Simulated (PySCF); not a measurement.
Heavy-atom effects in `COCC[SeH]`, C₃H₈OSe

Geometry:
| atom | x (Å) | y (Å) | z (Å) |
| --- | --- | --- | --- |
| C1 | -1.373 | 0.910 | -0.422 |
| O2 | -0.382 | 0.928 | 0.561 |
| C3 | 0.082 | -0.332 | 0.952 |
| C4 | 0.904 | -1.053 | -0.106 |
| Se5 | 2.457 | -0.015 | -0.691 |
| H6 | -2.217 | 0.251 | -0.140 |
| H7 | -0.993 | 0.581 | -1.408 |
| H8 | -1.753 | 1.935 | -0.529 |
| H9 | -0.771 | -0.984 | 1.237 |
| H10 | 0.698 | -0.168 | 1.849 |
| H11 | 1.301 | -1.988 | 0.313 |
| H12 | 0.294 | -1.317 | -0.983 |
| H13 | 1.725 | 1.258 | -0.614 |

Level of theory for the GIAO shieldings: PBE0/pcJ-1 (dyall-v2z on Se), gas phase, Gaussian nuclear model, PBE0-D3(BJ)/def2-SVP geometry (PySCF integrals, density fitting).

Equivalent atoms are averaged.

Isotropic shieldings, without relativity:
```tsv
atoms	σ (ppm)
Se5	1931
O2	323.2
C1	129.3
C3	111.2
C4	160.8
H6/H7/H8	28.21
H9/H10	27.85
H11/H12	28.97
H13	28.58
```

Question: Give the shieldings of the two-component calculation and the changes.

Answer: 
| atoms | place against the nearest atom past Zn | scalar change | spin change | σ, full (ppm) |
| --- | --- | --- | --- | --- |
| Se5 | itself | -10 | +270 | 2191 |
| O2 | 3 bonds away | -0.4 | +2.8 | 325.6 |
| C1 | 4 bonds away | -0.1 | +1.4 | 130.6 |
| C3 | 2 bonds away | -0.2 | +1.2 | 112.2 |
| C4 | bonded | -1.5 | +10.0 | 169.2 |
| H6/H7/H8 | 5 bonds away | -0.01 | +0.03 | 28.23 |
| H9/H10 | 3 bonds away | -0.01 | +0.01 | 27.85 |
| H11/H12 | 2 bonds away | -0.03 | -0.12 | 28.82 |
| H13 | bonded | -0.03 | +2.94 | 31.49 |

Scalar change: spin-free X2C less non-relativistic. Spin change: spin–orbit X2C less spin-free X2C; at a heavy nucleus it also holds the spin-dependent field terms, which shield all compounds of the element alike (a few ppm at F already). Among H and C the largest spin change is at C4 (bonded): shielded by 10.0 ppm, so its chemical shift falls against a spin-free estimate.

Question: How much does spin–orbit coupling lower the total energy, and what happens to the HOMO–LUMO gap?

Answer: With screened-nuclear spin–orbit coupling the energy falls by 1.8 eV, nearly all of it in the cores of the heavy atoms; the gap stays at 6.89 eV.

Timing: 3 timed runs behind this (PBE0/pcJ-1 Se:dyall-v2z NMR shielding; inputs of 13 atoms) took 62 s to 3.1 min of wall time each, on one thread of Arm Neoverse V1. The hosts were shared with other jobs, which can slow a run.
